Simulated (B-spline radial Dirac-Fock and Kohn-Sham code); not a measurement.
Satellites and hypersatellites of the K lines of At⁺

System: the At⁺ ion, configuration [Xe] 4f14 5d10 6s2 6p4.

Model: ΔSCF Dirac-Fock with Breit, self-energy and vacuum polarisation, finite nucleus, configuration average. Program: a B-spline atomic structure program. Each two-hole energy is an average over J within one jj subconfiguration, not an observable level; in light atoms, where LS coupling holds, the j-resolved values are not observed lines, and for a K spectator the Kα1 hypersatellite is nearly forbidden. Electron correlation is not included.

Lines without a spectator: Kα2 (K-L2) 78942.3 eV, Kα1 (K-L3) 81512.2 eV, Kβ3 (K-M2) 91718.1 eV, Kβ1 (K-M3) 92303.2 eV. Shifts in eV with one spectator hole (a dash: not computed, or left out as unreliable):

```csv
spectator hole,Kα2,Kα1,Kβ3,Kβ1
K (1s),+1221.8,+1348.4,+1591.7,+1621.9
L2 (2p1/2),+165.4,+232.6,–,+417.3
L3 (2p3/2),+105.9,+123.5,+282.0,–
M2 (3p1/2),–,+38.7,+68.8,+82.2
M3 (3p3/2),+17.17,–,+52.1,+54.0
M4 (3d3/2),+5.26,+2.20,–,–
M5 (3d5/2),-0.86,+4.16,–,–
```
